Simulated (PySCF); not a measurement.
PySCF input (M06-2X/def2-TZVPD):

```python
from pyscf import gto, scf, dft

mol = gto.M(
    atom='''
    O    -1.44519553    0.09522087   -0.08145760
    Si    0.08755461    0.00914778   -0.00119263
    O     1.56144574   -0.19888809    0.12744914
    H    -2.15576622    0.70126888   -0.35123545
    ''',
    basis='def2-tzvpd',
    charge=1,
    spin=2,
    verbose=4,
)

mf = dft.UKS(mol, xc='m062x').density_fit(auxbasis='def2-universal-jkfit')
mf.grids.level = 4
mf.conv_tol = 1e-9
mf.max_cycle = 100
mf.max_memory = 1500
mf.kernel()
if not mf.converged:
    mf = mf.newton()
    mf.kernel(mf.make_rdm1())
for _ in range(2):
    mo, _, stable, _ = mf.stability(return_status=True)
    if stable:
        break
    mf.kernel(mf.make_rdm1(mo, mf.mo_occ))
mf.analyze()
```

From its output:

```
  HOMO = -0.535504128162  LUMO = -0.455165232469  gap/eV = 2.18613
cycle= 97 E= -440.098463617722  delta_E= 4.67e-05  |g|= 0.00316  |ddm|= 0.0564
  alpha nocc = 16  HOMO = -0.535506877720209  LUMO = -0.234559442575217
  beta  nocc = 14  HOMO = -0.722482031192147  LUMO = -0.454961461615568
  HOMO = -0.53550687772  LUMO = -0.454961461616  gap/eV = 2.19175
cycle= 98 E= -440.098459097257  delta_E= 4.52e-06  |g|= 0.00332  |ddm|= 0.00582
  alpha nocc = 16  HOMO = -0.535505088033148  LUMO = -0.234601861174397
  beta  nocc = 14  HOMO = -0.722481863704194  LUMO = -0.455055038821143
  HOMO = -0.535505088033  LUMO = -0.455055038821  gap/eV = 2.18916
cycle= 99 E= -440.098461819286  delta_E= -2.72e-06  |g|= 0.00324  |ddm|= 0.00358
  alpha nocc = 16  HOMO = -0.535503841339271  LUMO = -0.234636098852087
  beta  nocc = 14  HOMO = -0.72249081972771  LUMO = -0.455091449038484
  HOMO = -0.535503841339  LUMO = -0.455091449038  gap/eV = 2.18813
cycle= 100 E= -440.098463951945  delta_E= -2.13e-06  |g|= 0.00322  |ddm|= 0.00295
SCF not converged.
SCF energy = -440.098463951945 after 100 cycles  <S^2> = 2.0075146  2S+1 = 3.0050056
uhf_internal: lowest eigs of H = [0.00061182 0.10465428 0.2590808 ]
<class 'pyscf.df.df_jk.DFUKS'> wavefunction is stable in the internal stability analysis
**** SCF Summaries ****
Total Energy =                        -440.098463951945007
Nuclear Repulsion Energy =              97.981796377013609
One-electron Energy =                 -794.422138671130710
```

Convergence was not reached.

This state (charge 1, triplet) is run at the relaxed geometry of the species with charge 1 and multiplicity 1, and is a spin state other than that species' own.
